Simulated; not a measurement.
Reactions of `C[SiH2]C(F)S`.

Isolated molecules relaxed with PBE0-D4/def2-TZVP; ΔE leaves out vibrations. CBS: MP2 limit from def2 TZ/QZ plus the TZ coupled-cluster correction, frozen cores. This one scheme is used for every species. Double bonds are as drawn, so ΔE can hold a change between cis and trans. Functionals use def2-TZVPP. For Ge, Se outer-core shells are correlated without core-valence functions, which leaves a few kJ/mol of doubt a bond. Scalar relativity is left out up to krypton. One conformer a species, not always the lowest.

```json
{"reaction": "`C[SiH2]C(F)S` + `N/C=C/[SiH3]` → `C[SiH2]/C=C/[SiH3]` + `NC(F)S`", "ωB97M-V (kcal/mol)": "1.4"}
{"reaction": "`C[SiH2]C(F)S` + HCl → `C[SiH2]C(F)Cl` + H₂S", "ωB97M-V (kcal/mol)": "3.2"}
{"reaction": "`C[SiH2]C(F)S` + H–F → `C[SiH2]F` + `FCS`", "ωB97M-V (kcal/mol)": "-35.9"}
{"reaction": "`C[SiH2]C(F)S` + `[OH][GeH2][SH]` → `C[S][GeH2][OH]` + `FC([SiH3])S`", "ωB97M-V (kcal/mol)": "15.6"}
{"reaction": "`C[SiH2]C(F)S` + H₂ → `FCS` + `C[SiH3]`", "ωB97M-V (kcal/mol)": "-7.4"}
{"reaction": "`C[SiH2]C(F)S` + `CC(F)=[Se]` → `F[SiH2]C(F)S` + `CC(C)=[Se]`", "ωB97M-V (kcal/mol)": "-34.4"}
{"reaction": "`C[SiH2]C(F)S` + NH₃ → `C[SiH2]N` + `FCS`", "ωB97M-V (kcal/mol)": "-13.6"}
{"reaction": "`C[SiH2]C(F)S` + `[NH2][GeH]([F])[Cl]` → `C[NH][GeH]([F])[Cl]` + `FC([SiH3])S`", "ωB97M-V (kcal/mol)": "21.1"}
{"reaction": "`C[SiH2]C(F)S` + `BNC` → `BN(C)[SiH2]C` + `FCS`", "ωB97M-V (kcal/mol)": "-11.8"}
{"reaction": "`C[SiH2]C(F)S` + H₂Se → `FC(S)[SeH]` + `C[SiH3]`", "ωB97M-V (kcal/mol)": "10.3"}
```

**Question.** Give the CCSD(T)/CBS values in the same order. (Best estimate.)

**Answer.** The program gave: 0.2, 3.8, -35.1, 14.9, -7.2, -37.8, -13.4, 20.7, -12.6, 9.7 kcal/mol.

Largest T1 diagnostic: 0.016, for `CC(C)=[Se]`.

Wall times of runs on species here (2 to 15 atoms): PBE0-D4/def2-TZVPP single point (26 runs), 0.05 to 7 s each on 2 to 4 threads; PBE0-D4/def2-TZVP vibrational analysis (22 runs), 0.15 s to 4.4 min each on 2 to 4 threads, plus one NVIDIA H100 GPU for one of the runs. They ran on various AMD EPYC, Arm Neoverse and Intel Xeon processors (where recorded). Some hosts and some GPUs were shared, so the times are rough. The program was a development build.
